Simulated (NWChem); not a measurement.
```json
[
 {"": "A", "SMILES": "[SnH][OH]", "formula": "SnH2O, singlet", "geometry optimised at": "PBE0/def2-SVP"},
 {"": "B", "SMILES": "[SH][Al]([SH])[Cl]", "formula": "AlH2S2Cl", "geometry optimised at": "PBE0/def2-SVP"},
 {"": "C", "SMILES": "[SH][Ga]([SH])[Cl]", "formula": "GaH2S2Cl", "geometry optimised at": "PBE0/def2-SVP"},
 {"": "D", "SMILES": "[SH][In]([Cl])[SH]", "formula": "InH2S2Cl", "geometry optimised at": "PBE0/def2-SVP"}
]
```

Task: Rank by lowest singlet excitation energy, lowest first, as NWChem gives it at CAM-B3LYP/def2-SVPD, TDA; def2 core potentials past Kr. Flexible species stand in one conformer each, which need not be the lowest.

Result: A (3.20 eV), D (4.39 eV), C (5.29 eV), B (5.72 eV)
